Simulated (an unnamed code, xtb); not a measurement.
PBE against CCSD(T) for [SOF]+, multiplicity 1. Each level is taken at its own relaxed geometries (xtb for GFN1-xTB, GFN2-xTB; the unnamed code for the rest; where no basis is named, def2-TZVP; correlated levels with the program's default frozen cores; DFT functionals carry a dispersion term only where D3 is named; B3LYP without a tag has the VWN-RPA local term).

The structure compared is the lowest at CCSD(T) among those that both levels reach and that pass the checks made (modes over 15 cm⁻¹, clear bonding, no singlet with degenerate open orbitals and, where defined, T1 under 0.022 for singlets or 0.03 for open shells and <S²> within 0.1 of the pure value). Its geometry at CCSD(T):

```xyz
3

S      0.4886     0.0000     0.0531
O     -0.3500     0.0000     1.1839
F     -0.3002     0.0000    -1.2370
```
Charge +1, spin multiplicity 1.

```json
[
 {"quantity": "mean S–F bond (Å)", "GFN1-xTB": "1.513", "GFN2-xTB": "1.584", "B3LYP/6-31G*": "1.554", "PBE": "1.543", "r2SCAN": "1.522", "CCSD(T)": "1.512", "PBE − CCSD(T)": "+0.031"},
 {"quantity": "mean S–O bond (Å)", "GFN1-xTB": "1.392", "GFN2-xTB": "1.380", "B3LYP/6-31G*": "1.423", "PBE": "1.418", "r2SCAN": "1.404", "CCSD(T)": "1.408", "PBE − CCSD(T)": "+0.010"},
 {"quantity": "highest mode (cm⁻¹)", "GFN1-xTB": "1464", "GFN2-xTB": "1405", "B3LYP/6-31G*": "1380", "PBE": "1359", "r2SCAN": "1416", "CCSD(T)": "1388", "PBE − CCSD(T)": "-29"},
 {"quantity": "harmonic zero-point energy (kcal/mol)", "GFN1-xTB": "4.00", "GFN2-xTB": "3.66", "B3LYP/6-31G*": "3.90", "PBE": "3.81", "r2SCAN": "4.00", "CCSD(T)": "4.01", "PBE − CCSD(T)": "-0.20"}
]
```

The ab initio and DFT runs are restricted. CCSD(T) started from a stationary point reached with frozen-core MP2/def2-TZVP. Only some starts were tried; other isomers or loose complexes may lie lower. Modes are matched by rank, not by symmetry. 

CCSD(T) is a level with limits of its own, so these are differences from it and not errors. Differences are taken before rounding.
GFN1-xTB: The run left the line of its start without a push: numerical noise or an electronic solution of lower symmetry bent it.
CCSD(T): The log notes that the restricted HF determinant, a minimum among restricted ones, is lowered by spin polarisation, as is common in HF with low-lying triplets, stretched bonds or diradicals.
CCSD(T): The multiplicity was held at 1; other spin states were not compared, and one may lie lower.
Bonds are judged by distance (1.2 times the sum of covalent radii, 1.32 for bridging hydrogen, 1.5 where pieces are held stiffly; atoms across a flat four-ring of two O, N, S or halogen bridges, and doubly bridged s-block atoms, are not joined).
